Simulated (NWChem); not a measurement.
|  | SMILES | formula | geometry optimised at |
|---|---|---|---|
| A | [Br][Mg][CH3] | CH3BrMg | PBE0/def2-SVP |
| B | [O]([SiH3])[Mg][Br] | MgSiH3OBr | B3LYP/6-31G* (spherical d) |
| C | [F][Mg][O][SiH3] | MgSiH3OF | B3LYP/6-31G* (spherical d) |
| D | [CH3][Mg][F] | CH3FMg | PBE0/def2-SVP |

Rank by static isotropic polarisability, lowest first, as NWChem gives it at PBE/def2-SVPD. Flexible species stand in one conformer each, which need not be the lowest.

D (40.3 bohr³), C (52.0 bohr³), A (66.4 bohr³), B (78.1 bohr³)
